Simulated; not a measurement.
Consider the redistribution: `CBBF` + `CNC=[Se]` → `CBNC=[Se]` + `CBF`.

Isolated molecules relaxed with PBE0-D4/def2-TZVP; ΔE leaves out vibrations. CCSD(T)/CBS is the MP2 limit (def2-TZVPP, def2-QZVPP) plus CCSD(T) − MP2 in def2-TZVPP, frozen cores. This one scheme is used for every species. Functionals use def2-TZVPP. B3LYP here is the variant with VWN-RPA as its local correlation; programs differ in this. For Se outer-core shells are correlated without core-valence functions, which leaves a few kJ/mol of doubt a bond. Scalar relativity is left out up to krypton. One conformer a species, not always the lowest.

```json
{"level": "r2SCAN-D4", "ΔE (kcal/mol)": "-51.8", "difference from CCSD(T)/CBS": "0.4"}
{"level": "B3LYP-D4", "ΔE (kcal/mol)": "-51.2", "difference from CCSD(T)/CBS": "1.0"}
{"level": "B2PLYP", "ΔE (kcal/mol)": "-52.3", "difference from CCSD(T)/CBS": "-0.1"}
{"level": "r2SCAN", "ΔE (kcal/mol)": "-51.7", "difference from CCSD(T)/CBS": "0.5"}
{"level": "PBE0", "ΔE (kcal/mol)": "-50.5", "difference from CCSD(T)/CBS": "1.7"}
{"level": "MP2/def2-TZVPP", "ΔE (kcal/mol)": "-53.7", "difference from CCSD(T)/CBS": "-1.5"}
{"level": "CCSD/def2-TZVPP", "ΔE (kcal/mol)": "-52.1", "difference from CCSD(T)/CBS": "0.1"}
{"level": "HF/def2-QZVPP", "ΔE (kcal/mol)": "-51.0", "difference from CCSD(T)/CBS": "1.2"}
{"level": "MP2/def2-QZVPP", "ΔE (kcal/mol)": "-53.4", "difference from CCSD(T)/CBS": "-1.2"}
{"level": "MP2/CBS(def2)", "ΔE (kcal/mol)": "-53.3", "difference from CCSD(T)/CBS": "-1.1"}
{"level": "CCSD(T)/CBS", "ΔE (kcal/mol)": "-52.2", "difference from CCSD(T)/CBS": "0"}
```

Largest T1 diagnostic among the species: 0.017.

In def2-TZVPP, CCSD(T) changes the Hartree–Fock value by −1.5 kcal/mol (the triples alone add −0.4 kcal/mol) and MP2 changes it by −2.6 kcal/mol.

CCSD(T)/CBS has its own doubt, a few kJ/mol and more with outer-core shells, so smaller differences from it don't rank the levels.

Wall times of runs on species here (7 to 11 atoms): PBE0-D4/def2-TZVPP single point (4 runs), 1.7 to 3 s each; r2SCAN-D4/def2-TZVPP single point (4 runs), 2.3 to 4.9 s each; PBE0-D4/def2-TZVP relaxation (4 runs), 15 to 37 s each; PBE0-D4/def2-TZVP vibrational analysis (3 runs), 48 s to 7.5 min each. They ran on 2 to 4 threads of various AMD EPYC, Arm Neoverse and Intel Xeon processors (where recorded). Some hosts were shared, and the program was a development build.
